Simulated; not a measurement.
Consider the atomization: `C=CO[SiH2][SiH3]` → 2 C• + 8 H• + O• + 2 Si•.

Computed with an electronic-structure code on PBE0-D4/def2-TZVP structures; ΔE is electronic, products minus reactants. CCSD(T)/CBS adds triple-zeta CCSD(T) − MP2 to the extrapolated MP2 energy (def2 sets, frozen cores). This one scheme is used for every species, atoms too. DFT in def2-TZVPP. B3LYP here is the variant with VWN-RPA as its local correlation; programs differ in this. HSE06 is defined as in plane-wave codes. Open shells (•) are unrestricted, without spin–orbit coupling. Spin–orbit coupling would lower the free atoms: a little for C, O, Si. Each species was taken in one conformer, which may not be the lowest.

| level | ΔE (kcal/mol) | difference from CCSD(T)/CBS |
| --- | --- | --- |
| LDA (SPW92) | 1248.9 | 142.2 |
| PBE-D4 | 1116.2 | 9.5 |
| revPBE-D4 | 1093.5 | -13.2 |
| r2SCAN-D4 | 1107.8 | 1.1 |
| B97M-V | 1110.0 | 3.3 |
| PBE0-D4 | 1101.6 | -5.1 |
| B3LYP-D4 | 1106.9 | 0.2 |
| r2SCANh-D4 | 1101.8 | -4.9 |
| HSE06-D4 | 1102.3 | -4.4 |
| CAM-B3LYP-D4 | 1111.2 | 4.5 |
| ωB97X-V | 1111.1 | 4.4 |
| ωB97M-V | 1107.3 | 0.6 |
| B2PLYP | 1093.3 | -13.4 |
| PBE-QIDH | 1094.8 | -11.9 |
| PBE | 1109.7 | 3.0 |
| revPBE | 1074.6 | -32.1 |
| BLYP | 1088.2 | -18.5 |
| r2SCAN | 1106.1 | -0.6 |
| PBE0 | 1096.1 | -10.6 |
| B3LYP | 1096.5 | -10.2 |
| r2SCANh | 1100.0 | -6.7 |
| HSE06 | 1097.1 | -9.6 |
| BHLYP | 1073.6 | -33.1 |
| CAM-B3LYP | 1105.6 | -1.1 |
| LC-ωPBE | 1096.7 | -10.0 |
| HF/def2-SVP | 820.2 | -286.5 |
| MP2/def2-SVP | 1045.1 | -61.6 |
| CCSD/def2-SVP | 1031.3 | -75.4 |
| CCSD(T)/def2-SVP | 1041.6 | -65.1 |
| HF/def2-TZVPP | 821.9 | -284.8 |
| MP2/def2-TZVPP | 1086.0 | -20.7 |
| SCS-MP2/def2-TZVPP | 1088.3 | -18.4 |
| CCSD/def2-TZVPP | 1064.3 | -42.4 |
| CCSD(T)/def2-TZVPP | 1078.5 | -28.2 |
| HF/def2-QZVPP | 823.8 | -282.9 |
| MP2/def2-QZVPP | 1102.8 | -3.9 |
| SCS-MP2/def2-QZVPP | 1107.3 | 0.6 |
| HF/CBS(def2) | 824.1 | -282.6 |
| MP2/CBS(def2) | 1114.2 | 7.5 |
| CCSD/CBS(def2) | 1092.5 | -14.2 |
| CCSD(T)/CBS | 1106.7 | 0 |

Largest T1 diagnostic among the species: 0.013.

At CCSD(T), def2-SVP lies −65.1 kcal/mol from the extrapolated value and def2-TZVPP −28.2 kcal/mol: correlation converges slowly with the basis, and small sets miss more of it in the bonded molecule than in its fragments. From BLYP to BHLYP (50 % exact exchange), in def2-TZVPP and without D4, ΔE moves by −14.6 kcal/mol: exact exchange takes away binding that semilocal exchange gives to molecules.

For atomizations the MP2-based limit and the directly extrapolated one differ by several kJ/mol either way, and by 10 to 25 for some Ge, Se and Sn compounds, so smaller differences from it don't rank the levels.

Wall-clock times of runs on species here (13 atoms): revPBE-D4/def2-TZVPP single point, 2.7 s; PBE0-D4/def2-TZVPP single point, 3.9 s; B3LYP-D4/def2-TZVPP single point, 6.5 s; wB97X-V/def2-TZVPP single point, 10 s; MP2/def2-QZVPP single point, 32 s; CCSD(T)/def2-TZVPP single point, 4 min. They ran on 4 threads of Arm Neoverse V1. The hosts were shared, and the program was a development build.
